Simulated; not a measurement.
C₂H₅Si, charge +1, singlet, geometry from GFN2-xTB (a state made from the parent by changing its charge); the program with CASSCF(6,6)/STO-3G.

Input for the program:
Input:
```yaml
crystal:
  periodic: [false, false, false]
  atoms:
    - {symbol: C, position_ang: [1.81431391, -0.10925341, 0.20764020]}
    - {symbol: Si, position_ang: [0.09143229, -0.00821869, 0.00681440]}
    - {symbol: C, position_ang: [-1.75094945, 0.10999519, -0.19425732]}
    - {symbol: H, position_ang: [2.27419642, -0.88275580, 0.81056288]}
    - {symbol: H, position_ang: [2.48744267, 0.58498929, -0.28045650]}
    - {symbol: H, position_ang: [-2.06114927, 1.15093978, -0.35085168]}
    - {symbol: H, position_ang: [-2.09419554, -0.47987323, -1.05489504]}
    - {symbol: H, position_ang: [-2.26653306, -0.26268902, 0.69994142]}
basis:
  gaussian:
    orbitals: STO-3G
hamiltonian:
  xc: hf
total_charge: 1
magnetization: {spin_polarized: false}
correlation: {active_space: {window: {electrons: 6, orbitals: 6}}}
```

Problem. Predict the main parts of the log of this run.

Solution. 
```
Functional definition: HF
300 factors; integrals over basis functions are off by at most 2.4e-5 eV
mean field evaluation 1: about -9875.0620 eV, gradient 2.6e1 eV
mean field evaluation 2: about -9875.1075 eV, gradient 2.6e1 eV
mean field evaluation 4: about -9877.7727 eV, gradient 2.1e0 eV
mean field evaluation 8: about -9877.8219 eV, gradient 8.7e-5 eV
mean field -9877.82020988 eV, -363.0031972862 hartree, gradient 1.6e-6 eV, S^2 0.000000; 0 other end points of the search recorded, 0 dependent functions left out
reference -9877.82020988 eV, -363.0031972862 hartree; 15, 15 occupied and 9, 9 virtual orbitals, 300 factors
state -9880.61091945 eV, -363.1057539711 hartree
Total energy: -9880.61091945 eV, -363.1057539711 hartree
```
